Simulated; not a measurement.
GaMe3 (C3H9Ga) was relaxed with r2SCAN-D4 (def2-SVP) in these states: charge +1 doublet, neutral singlet. The geometries follow in no particular order.

A:

```xyz
13

Ga    0.0019    0.0072   -0.0049
C     1.1097    0.6599    1.4905
H     2.1547    0.3172    1.4461
H     0.6794    0.3257    2.4506
H     1.1062    1.7630    1.5184
C    -1.8827    0.5683   -0.1560
H    -2.5441   -0.3123   -0.0791
H    -2.0743    1.0120   -1.1480
H    -2.1881    1.2935    0.6135
C     0.7758   -1.2205   -1.3402
H     0.0758   -1.4916   -2.1450
H     1.1112   -2.1500   -0.8483
H     1.6745   -0.7724   -1.7977
```

B:

```xyz
13

Ga    0.245   -0.204   -0.326
C    -1.087   -1.386   -1.063
H    -0.621   -1.962   -1.879
H    -1.931   -0.801   -1.461
H    -1.458   -2.076   -0.289
C    -0.972    0.823    1.348
H    -0.872    1.842    0.953
H    -0.313    0.537    2.176
H    -1.947    0.334    1.271
C     1.982    0.614   -0.188
H     2.047    1.338    0.635
H     2.199    1.123   -1.142
H     2.728   -0.184   -0.036
```

Question: Judge from the bond lengths which geometry belongs to which state (an estimate).

Answer: A is the neutral singlet (Ga1–C6 1.972 Å, Ga1–C10 1.972 Å, Ga1–C2 1.972 Å); B is the charge +1 doublet (Ga1–C6 2.310 Å, Ga1–C10 1.925 Å, Ga1–C2 1.927 Å).

Of two timed runs behind this (r2SCAN-D4/def2-SVP relaxation; inputs of 13 atoms), the shorter took 6 s of wall time and the longer 22 s, on 4 threads of Arm Neoverse V2. Launch command: `dft run in.yaml --threads 4 --pin off --events-out ev --progress --plain --max-ram 3916MiB`. The hosts were shared with other jobs. The program was a development build.
